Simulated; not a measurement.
Values are calculated unless marked as measured or tabulated.
Bk VII, 91 electrons, occupied as [Rn] 5f5. Code: a radial shooting solver on a logarithmic mesh with Libxc functionals. Model: scalar-relativistic Kohn-Sham, BLYP, spin-polarised, spherical densities, finite nucleus; open shells are filled with parallel spins first (spin-orbit coupling, left out, can overturn this in heavy ions); Fermi nuclear charge, rms radius 5.82 fm (estimated from 0.836 A^(1/3) + 0.57 fm).

Normalised radial functions P(r) = r R(r), r in bohr:

r,6p down,5f down
0.0006898,0.0017,0.0000
0.001063,0.0034,0.0000
0.00165,0.0067,0.0000
0.002541,0.0131,0.0000
0.003914,0.0253,0.0000
0.006029,0.0475,0.0000
0.009362,0.0854,0.0002
0.01442,0.1380,0.0008
0.02221,0.1875,0.0034
0.03421,0.1766,0.0139
0.05312,0.0226,0.0517
0.08183,-0.2169,0.1565
0.126,-0.1984,0.3621
0.1942,0.2362,0.5574
0.2991,0.2666,0.3904
0.4643,-0.4352,-0.3288
0.7153,-0.2434,-0.9930
1.102,0.7881,-0.9570
1.697,0.8647,-0.4801
2.635,0.2588,-0.1109
4.059,0.0189,-0.0085

6p down: eigenvalue -93.182 eV, 4 radial nodes at r = 0.0554, 0.157, 0.358, 0.793 bohr, <r> = 1.50 bohr, 90 % of the charge inside 2.13 bohr. 5f down (empty): eigenvalue -80.512 eV, 1 radial node at r = 0.390 bohr, <r> = 1.05 bohr, 90 % of the charge inside 1.61 bohr.

The calculation behind this took 0.34 s of wall time on one thread (processor not recorded).
